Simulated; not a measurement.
Input:

Input:
```yaml
crystal:
  periodic: [false, false, false]
  atoms:
    - {symbol: N, position_ang: [0.01342490, -0.00536040, -0.32055228]}
    - {symbol: O, position_ang: [1.05220958, 0.29165239, 0.17971679]}
    - {symbol: O, position_ang: [-1.06395637, -0.28696204, 0.10076646]}
basis:
  gaussian:
    orbitals: aug-cc-pVDZ
magnetization: {spin_polarized: true, initial_magnetization: 1}
correlation: {method: ccsd_t, electrons: outside_noble_gas}
output: {forces: true}
```

Which total energy does the run end on?

-204.65162 Eh (CCSD(T)/aug-cc-pVDZ). The basis has 69 functions.
